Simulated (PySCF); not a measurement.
Species: In(OMe)3, C3H9InO3.
Bonds: In1–O2, In1–O7, In1–O12, O2–C3, O7–C8, O12–C13. Hydrogens: H4, H5, H6 on C3; H9, H10, H11 on C8; H14, H15, H16 on C13.

Computed, not measured: PySCF 2.14.0, PBE0-D3(BJ)/def2-SVP geometry optimisation, gas phase, def2 core potentials past Kr.

(1) How far are the bound atoms from In1?

(2) List the angles at In1.

(3) What is the shape at In1?

(4) What are the other bond lengths?

(5) Give some angles away from the centre.

Results:

(1) 3 atoms: O2 1.989 Å, O7 1.989 Å, O12 1.990 Å. The nearest atom not counted as bound is C13, at 2.99 Å (others tie with it).

(2) 
| angle | degrees | distance of the outer atoms (Å) |
| --- | --- | --- |
| O7–In1–O12 | 120.7 | 3.46 |
| O2–In1–O12 | 120.1 | 3.45 |
| O2–In1–O7 | 119.1 | 3.43 |

(3) Planar: angles 120.7°, 120.1° and 119.1°, sum 359.9°, 0.03 Å off the plane of its three neighbours.

(4) O2–C3, O7–C8, O12–C13 1.400 Å; C3–H4 and 8 like bonds 1.106 Å.

(5) In1–O2–C3 122.8°, In1–O12–C13 122.5°.

Point group: near C3, missed by 0.30 Å at most; the miss may be what the optimiser left on a soft mode. Charge 0, singlet. No PBE0-D3(BJ)/def2-SVP frequencies stand behind this structure, so it isn't proved a minimum.

Time: 4.9 min wall; peak memory 0.60 GiB. Hardware: an Intel Xeon at 2.50 GHz with one thread, no GPU, shared host with 64 logical CPUs at a one-minute load of 63. These figures are those of the optimisation.

One conformer stands for the species.
